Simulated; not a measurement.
Cd3+, 45 electrons, occupied as [Ar] 3d10 4s2 4p5.5 4d9.5 (fractional occupations, a model configuration).

Method: Dirac Kohn-Sham, PBEsol, spin-unpolarised, spherical densities, finite nucleus; open shells are shared between the two j in proportion to 2j + 1; Fermi nuclear charge, rms radius 4.6087 fm; computed with a radial shooting solver on a logarithmic mesh with Libxc functionals.

Energy parts (hartree):
total: -5589.89812
kinetic: 5861.00255
electron-nucleus: -13505.08016
Hartree: 2205.10467
exchange-correlation: -150.92518

Orbitals (lengths in bohr, moments of r in powers of bohr; <r^-3> diverges for s and p1/2; r(90%) holds 90 % of the orbital's charge):
\begin{tabular}{lrrrrrrr}
orbital & occ. & eigenvalue (hartree) & r(90%) & <r^4> & <r^-3> & <r^2> & small-component weight \\ \hline
1s1/2 & 2 & -975.0297 & 0.0546 & 4.070e-06 & - & 0.001251 & 3.09e-02 \\
2s1/2 & 2 & -145.8943 & 0.203 & 0.0007170 & - & 0.02039 & 6.50e-03 \\
2p1/2 & 2 & -135.9432 & 0.182 & 0.0004651 & - & 0.01521 & 6.52e-03 \\
2p3/2 & 4 & -128.8754 & 0.189 & 0.0005396 & 3749 & 0.01652 & 6.25e-03 \\
3s1/2 & 2 & -28.29746 & 0.528 & 0.03308 & - & 0.1469 & 1.85e-03 \\
3p1/2 & 2 & -24.30748 & 0.527 & 0.03251 & - & 0.1421 & 1.79e-03 \\
3p3/2 & 4 & -23.04498 & 0.542 & 0.03657 & 681.4 & 0.1510 & 1.72e-03 \\
3d3/2 & 4 & -15.97496 & 0.526 & 0.03242 & 105.6 & 0.1318 & 1.60e-03 \\
3d5/2 & 6 & -15.71828 & 0.531 & 0.03366 & 99.09 & 0.1345 & 1.58e-03 \\
4s1/2 & 2 & -5.21758 & 1.27 & 1.122 & - & 0.8663 & 4.84e-04 \\
4p1/2 & 1.83333 & -3.92962 & 1.37 & 1.524 & - & 0.9902 & 4.27e-04 \\
4p3/2 & 3.66667 & -3.71072 & 1.42 & 1.729 & 118.1 & 1.054 & 4.05e-04 \\
4d3/2 & 3.8 & -1.71897 & 1.84 & 4.913 & 12.17 & 1.655 & 2.70e-04 \\
4d5/2 & 5.7 & -1.69013 & 1.86 & 5.144 & 11.31 & 1.694 & 2.65e-04 \\
\end{tabular}

The highest occupied level is 4d5/2 at -45.991 eV. The electron density at the nucleus is 1.592e+05 e/bohr^3.

The calculation behind this needed 0.1 s of wall time on one thread (processor not recorded).
